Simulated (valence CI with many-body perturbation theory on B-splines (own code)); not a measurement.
## E1 transitions of Es LXXXV

Computed by relativistic CI+MBPT: five valence electrons over a frozen Dirac-Fock core [Ne], radial functions for each j: 11 s, 11 p, 10 d, 8 f, 5 g, 2 h, with the one-electron correlation potential Σ1 (screened to all orders), the two-electron term Σ2, the three-electron term Σ3, Breit, model QED; selected single and double excitations, second order for the rest, scaled by the run's own slope (own B-spline code, finite nucleus).

The last digits are not significant, and no measured levels were compared; by estimate large intervals hold to a few tenths of a per cent, small ones and those within an open d or f shell to about a per cent. Among the levels kept, up to 3500 cm⁻¹ of a level comes from second order outside the variational space, and about a tenth of that is noise between levels of different J, which matters for small intervals.

Lines 101 to 150 of 596 in falling wavelength, among levels below 33753 × 10³ cm⁻¹, chosen from the strongest by gf and those to the six lowest levels. Wavelengths and rates use the calculated energies. Electric multipoles are in the length gauge, E1 and E2 with the static RPA response of the core. Weak lines are less certain than strong ones. Lines between different terms over intervals too small for the method are left out, as are lines whose strength nearly cancels. The highest levels of a list are the least certain.

Levels are named by their leading jj configuration (3d3/2^4 stands for four electrons in 3d with j = 3/2), which in mixed levels can hold well under half, so a name can repeat and another be missing. Letters in brackets count levels of one name in rising energy.

| λ vac (Å) | Upper | Lower | A (s⁻¹) | S (a.u.) |
| --- | --- | --- | --- | --- |
| 19.09 | (3s^2 3p3/2 3d3/2 3d5/2) J=9/2 [a] | (3s^2 3p3/2^2 3d3/2) J=7/2 | 2.27e+11 | 7.81e-03 |
| 19.06 | (3s^2 3p1/2 3p3/2 3d5/2) J=5/2 [a] | (3s^2 3p1/2 3p3/2^2) J=5/2 | 6.07e+11 | 1.24e-02 |
| 19.03 | (3s 3p1/2^2 3p3/2 3d5/2) J=3/2 [a] | (3s^2 3p1/2 3p3/2 3d3/2) J=3/2 [a] | 3.87e+11 | 5.27e-03 |
| 18.98 | (3s^2 3p1/2 3d3/2 3d5/2) J=7/2 [a] | (3s^2 3p1/2 3p3/2 3d3/2) J=7/2 | 2.99e+11 | 8.08e-03 |
| 18.95 | (3s^2 3p3/2 3d3/2 3d5/2) J=3/2 [a] | (3s^2 3p3/2^2 3d3/2) J=3/2 [a] | 3.61e+11 | 4.86e-03 |
| 18.91 | (3s 3p1/2^2 3d5/2^2) J=7/2 | (3s^2 3p1/2 3d3/2 3d5/2) J=5/2 [a] | 8.16e+11 | 2.18e-02 |
| 18.90 | (3s 3p1/2^2 3d3/2 3d5/2) J=7/2 [a] | (3s 3p1/2^2 3p3/2 3d3/2) J=7/2 | 1.39e+11 | 3.70e-03 |
| 18.90 | (3s 3p1/2^2 3d5/2^2) J=3/2 | (3s 3p1/2^2 3p3/2 3d5/2) J=3/2 [b] | 4.16e+11 | 5.54e-03 |
| 18.90 | (3s^2 3p1/2 3d3/2 3d5/2) J=5/2 [c] | (3s^2 3p1/2 3p3/2 3d3/2) J=3/2 [c] | 1.31e+12 | 2.62e-02 |
| 18.89 | (3s 3p1/2^2 3d3/2 3d5/2) J=3/2 [b] | (3s 3p1/2^2 3p3/2 3d3/2) J=1/2 [b] | 3.70e+11 | 4.92e-03 |
| 18.87 | (3s 3p1/2 3p3/2^2 3d5/2) J=3/2 [c] | (3s 3p1/2 3p3/2^3) J=3/2 [b] | 2.57e+11 | 3.40e-03 |
| 18.86 | (3s^2 3p3/2 3d3/2 3d5/2) J=1/2 [a] | (3s^2 3p3/2^2 3d3/2) J=1/2 | 5.96e+11 | 3.94e-03 |
| 18.85 | (3s 3p1/2 3p3/2^2 3d5/2) J=3/2 [b] | (3s 3p1/2 3p3/2^3) J=5/2 | 7.08e+11 | 9.37e-03 |
| 18.82 | (3s 3p1/2^2 3d5/2^2) J=9/2 | (3s 3p1/2^2 3p3/2 3d5/2) J=7/2 [a] | 1.36e+12 | 4.46e-02 |
| 18.79 | (3s 3p1/2^2 3d5/2^2) J=3/2 | (3s 3p1/2^2 3p3/2 3d5/2) J=1/2 | 6.16e+11 | 8.06e-03 |
| 18.76 | (3s^2 3p1/2 3p3/2 3d5/2) J=3/2 [a] | (3s^2 3p1/2 3p3/2^2) J=3/2 | 8.83e+11 | 1.15e-02 |
| 18.76 | (3s^2 3p1/2 3d5/2^2) J=5/2 | (3s^2 3p1/2 3p3/2 3d5/2) J=7/2 [b] | 4.01e+11 | 7.83e-03 |
| 18.74 | (3s 3p1/2 3p3/2^2 3d5/2) J=3/2 [c] | (3s 3p1/2 3p3/2^3) J=1/2 | 3.95e+11 | 5.13e-03 |
| 18.73 | (3s^2 3p3/2 3d3/2 3d5/2) J=5/2 [b] | (3s^2 3p3/2^2 3d3/2) J=5/2 | 5.24e+11 | 1.02e-02 |
| 18.69 | (3s^2 3p3/2 3d3/2 3d5/2) J=1/2 [a] | (3s^2 3p3/2^2 3d3/2) J=3/2 [a] | 5.17e+11 | 3.33e-03 |
| 18.69 | (3s 3p1/2^2 3d3/2 3d5/2) J=5/2 [b] | (3s 3p1/2^2 3p3/2 3d3/2) J=3/2 [b] | 6.33e+11 | 1.22e-02 |
| 18.65 | (3s 3p1/2^2 3d3/2 3d5/2) J=1/2 | (3s 3p1/2^2 3p3/2 3d3/2) J=1/2 [b] | 9.15e+11 | 5.86e-03 |
| 18.62 | (3s^2 3p1/2 3p3/2 3d5/2) J=5/2 [a] | (3s^2 3p1/2 3p3/2^2) J=3/2 | 3.28e+11 | 6.27e-03 |
| 18.62 | (3s^2 3p3/2 3d3/2 3d5/2) J=7/2 [b] | (3s^2 3p3/2^2 3d3/2) J=7/2 | 1.00e+12 | 2.56e-02 |
| 18.61 | (3s 3p1/2^2 3p3/2 3d5/2) J=5/2 | (3s 3p1/2^2 3p3/2^2) J=5/2 | 9.42e+11 | 1.80e-02 |
| 18.61 | (3s 3p1/2 3p3/2^2 3d5/2) J=1/2 [c] | (3s 3p1/2 3p3/2^3) J=3/2 [b] | 8.23e+11 | 5.24e-03 |
| 18.61 | (3s 3p1/2 3p3/2^2 3d5/2) J=5/2 [a] | (3s 3p1/2 3p3/2^3) J=3/2 [a] | 3.17e+11 | 6.05e-03 |
| 18.61 | (3s^2 3p3/2 3d3/2 3d5/2) J=3/2 [b] | (3s^2 3p3/2^2 3d3/2) J=3/2 [b] | 1.09e+12 | 1.39e-02 |
| 18.60 | (3s^2 3p1/2 3d3/2 3d5/2) J=5/2 [a] | (3s^2 3p1/2 3p3/2 3d3/2) J=5/2 [a] | 2.71e+11 | 5.17e-03 |
| 18.60 | (3s^2 3p3/2 3d3/2 3d5/2) J=3/2 [a] | (3s^2 3p3/2^2 3d3/2) J=5/2 | 2.71e+11 | 3.44e-03 |
| 18.59 | (3s^2 3p1/2^2 3d5/2) J=5/2 | (3s^2 3p1/2^2 3p3/2) J=3/2 | 1.36e+12 | 2.60e-02 |
| 18.58 | (3s 3p1/2^2 3d3/2 3d5/2) J=7/2 [b] | (3s^2 3p1/2 3d3/2^2) J=5/2 | 5.67e+11 | 1.44e-02 |
| 18.55 | (3s^2 3p1/2 3p3/2 3d5/2) J=3/2 [b] | (3s^2 3p1/2 3p3/2^2) J=1/2 | 1.35e+12 | 1.70e-02 |
| 18.53 | (3s^2 3p1/2 3d3/2 3d5/2) J=5/2 [b] | (3s^2 3p1/2 3p3/2 3d3/2) J=3/2 [b] | 1.10e+12 | 2.08e-02 |
| 18.53 | (3s^2 3p1/2 3d3/2 3d5/2) J=3/2 [b] | (3s^2 3p1/2 3p3/2 3d3/2) J=3/2 [c] | 3.35e+11 | 4.21e-03 |
| 18.52 | (3s^2 3p1/2 3d3/2 3d5/2) J=7/2 [a] | (3s^2 3p1/2 3p3/2 3d3/2) J=5/2 [a] | 1.13e+12 | 2.84e-02 |
| 18.51 | (3s^2 3p1/2 3d5/2^2) J=7/2 | (3s^2 3p1/2 3p3/2 3d5/2) J=5/2 [a] | 1.40e+11 | 3.51e-03 |
| 18.48 | (3s 3p1/2 3p3/2^2 3d5/2) J=1/2 [c] | (3s 3p1/2 3p3/2^3) J=1/2 | 9.79e+11 | 6.10e-03 |
| 18.48 | (3s 3p1/2^2 3d5/2^2) J=7/2 | (3s 3p1/2^2 3p3/2 3d5/2) J=7/2 [b] | 6.14e+11 | 1.53e-02 |
| 18.47 | (3s^2 3p1/2 3d3/2 3d5/2) J=9/2 | (3s^2 3p1/2 3p3/2 3d3/2) J=7/2 | 1.42e+12 | 4.41e-02 |
| 18.44 | (3s^2 3p1/2 3p3/2 3d5/2) J=1/2 | (3s^2 3p1/2 3p3/2^2) J=1/2 | 1.73e+12 | 1.07e-02 |
| 18.43 | (3s 3p1/2^2 3d3/2 3d5/2) J=7/2 [a] | (3s 3p1/2^2 3p3/2 3d3/2) J=5/2 [a] | 1.08e+12 | 2.68e-02 |
| 18.43 | (3s 3p1/2^2 3p3/2 3d5/2) J=1/2 | (3s 3p1/2^2 3p3/2^2) J=1/2 | 1.30e+12 | 8.01e-03 |
| 18.43 | (3s^2 3p1/2 3p3/2 3d5/2) J=5/2 [b] | (3s^2 3p1/2 3p3/2^2) J=5/2 | 5.02e+11 | 9.30e-03 |
| 18.40 | (3s^2 3p1/2 3d3/2 3d5/2) J=3/2 [a] | (3s^2 3p1/2 3p3/2 3d3/2) J=3/2 [b] | 7.69e+11 | 9.46e-03 |
| 18.39 | (3s^2 3p3/2 3d3/2 3d5/2) J=3/2 [c] | (3s^2 3p3/2^2 3d3/2) J=3/2 [b] | 5.31e+11 | 6.53e-03 |
| 18.39 | (3s 3p1/2^2 3d5/2^2) J=5/2 | (3s 3p1/2^2 3p3/2 3d5/2) J=3/2 [a] | 2.96e+11 | 5.46e-03 |
| 18.37 | (3s 3p1/2^2 3d3/2 3d5/2) J=5/2 [a] | (3s 3p1/2^2 3p3/2 3d3/2) J=3/2 [a] | 1.10e+12 | 2.02e-02 |
| 18.36 | (3s^2 3p1/2 3d3/2 3d5/2) J=3/2 [b] | (3s^2 3p1/2 3p3/2 3d3/2) J=1/2 [b] | 1.05e+12 | 1.28e-02 |
| 18.35 | (3s 3p1/2^2 3p3/2 3d5/2) J=7/2 [a] | (3s 3p1/2^2 3p3/2^2) J=5/2 | 1.45e+12 | 3.52e-02 |

The run behind this took 2.5 min of wall time on one thread of Arm Neoverse V1. The host was shared with other jobs.
